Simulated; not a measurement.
Values are calculated unless marked as measured or tabulated.
Question: Neutral radium, [Rn] 7s2. Code: a radial shooting solver on a logarithmic mesh with Libxc functionals. Model: non-relativistic Kohn-Sham, LDA (Slater exchange, Perdew-Wang correlation), spin-polarised, spherical densities, point nucleus. Every spin shell is full or empty, so the densities are truly spherical. Functionals are evaluated on that one density, not self-consistently. Rank these exchange functionals by their error against the exact value of the orbitals, and give that value: LDA, B88, PBE, PBEsol, RPBE, EV93, r2SCAN, Tao-Mo.

Answer: Exact: -401.209 hartree. From best to worst, with 100 (|E| - |E exact|)/|E exact| (equal figures are ties): B88 +0.03, r2SCAN -0.24, RPBE -0.26, PBE -0.37, EV93 -0.58, Tao-Mo -0.87, PBEsol -1.76, LDA -3.68.

Time and hardware: the calculation behind this took 0.43 s on one thread (processor not recorded).
